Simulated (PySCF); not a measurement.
All values below come from PBE-D3(BJ)/def2-TZVP // PBE-D3(BJ)/def2-SVP (PySCF 2.14.0). Gas-phase values, no solvent. 

Reference species: [Ta(F)5] (neutral, multiplicity 1).

- coordination number: 5
- mean distance from the central atom to its bonded neighbours: 1.881 Å

Changed species: [Ta(F)4(CH3)] (1 of 5 F replaced by CH3; the reference has 0 of 5 F replaced by CH3).

### Question
Predict the effect on the coordination number and mean distance from the central atom to its bonded neighbours.

### Answer
the coordination number hardly moves; the mean distance from the central atom to its bonded neighbours goes up by 0.058 Å, to 1.939 Å.
